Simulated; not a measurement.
Gas-phase electronic energies from the program, PBE0-D4/def2-TZVP geometries. CCSD(T)/CBS adds triple-zeta CCSD(T) − MP2 to the extrapolated MP2 energy (def2 sets, frozen cores). Functionals use def2-TZVPP. For Ge outer-core shells are correlated without core-valence functions, which leaves a few kJ/mol of doubt a bond. Scalar relativity is left out up to krypton. Each species was taken in one conformer, which may not be the lowest.

Reaction (formal exchange of groups at the Si–C bond): `O=CNC(F)[SiH3]` + `O[CH2][GeH3]` → `O[CH2][GeH2][SiH3]` + `O=CNCF`

`O=CNC(F)[SiH3]`:

Z-matrix (Å, degrees):
```
C
F 1 1.402
Si 1 1.906 2 108.1
N 1 1.416 2 110.3 3 -123.6
H 1 1.093 2 106.7 3 120.8
H 3 1.487 1 107.8 2 -70.9
H 3 1.485 1 108.5 2 170.5
H 3 1.482 1 109.7 2 49.5
C 4 1.368 1 122.7 2 -95.7
H 4 1.007 1 119.1 2 75.2
O 9 1.203 4 125.0 1 -5.5
H 9 1.105 4 112.0 1 175.9
```

`O[CH2][GeH3]`:

Z-matrix (Å, degrees):
```
C
Ge 1 1.968
O 1 1.415 2 108.0
H 1 1.098 2 108.5 3 -121.7
H 1 1.098 2 108.5 3 121.7
H 2 1.536 1 110.0 3 -60.7
H 2 1.540 1 108.6 3 179.8
H 2 1.536 1 110.0 3 60.2
H 3 0.960 1 108.8 2 180.0
```

`O[CH2][GeH2][SiH3]`:

Z-matrix (Å, degrees):
```
C
Ge 1 1.973
O 1 1.414 2 108.3
H 1 1.098 2 108.4 3 -121.7
H 1 1.098 2 108.4 3 121.7
Si 2 2.383 1 109.9 3 -179.8
H 2 1.539 1 109.0 3 59.4
H 2 1.539 1 109.0 3 -59.0
H 3 0.961 1 108.7 2 -180.0
H 6 1.487 2 110.6 1 -180.0
H 6 1.488 2 110.4 1 -59.8
H 6 1.488 2 110.4 1 59.9
```

`O=CNCF`:

Z-matrix (Å, degrees):
```
C
F 1 1.384
N 1 1.414 2 111.2
H 1 1.089 2 108.1 3 119.0
H 1 1.091 2 107.0 3 -120.7
C 3 1.365 1 122.5 2 94.4
H 3 1.006 1 118.9 2 -75.0
O 6 1.203 3 125.0 1 6.0
H 6 1.105 3 112.0 1 -175.3
```

Task: Is it downhill or uphill in electronic energy at CCSD(T)/CBS, and by how much? (Estimate.)

Result: The calculation gave: Downhill: ΔE = -43.2 kJ/mol.

Task: What do these levels give: PBE0-D4, ωB97X-V, ωB97M-V, B2PLYP, PBE0, HF/CBS(def2)? (Best estimate.)

Result: The calculation gave: PBE0-D4 -48.8, ωB97X-V -40.6, ωB97M-V -38.5, B2PLYP -42.2, PBE0 -49.5, HF/CBS(def2) -41.5 kJ/mol.

Largest T1 diagnostic among the species: 0.015.

Wall-clock times of runs on species here (9 to 12 atoms): PBE0-D4/def2-TZVPP single point (4 runs), 1.2 to 3.9 s each on 2 to 4 threads; B97M-V/def2-TZVPP single point (2 runs), 3.7 to 8 s each on 2 threads; wB97X-V/def2-TZVPP single point (4 runs), 3.6 to 10 s each on 2 to 4 threads; PBE0-D4/def2-TZVP relaxation (4 runs), 8 to 81 s each on 2 to 4 threads; PBE0-D4/def2-TZVP vibrational analysis (2 runs), 52 s to 2 min each on 2 threads; CCSD(T)/def2-TZVPP single point (4 runs), 31 s to 5.6 min each on 2 to 4 threads. They ran on various AMD EPYC and Arm Neoverse processors. The hosts were shared with other jobs. The program was a development build.
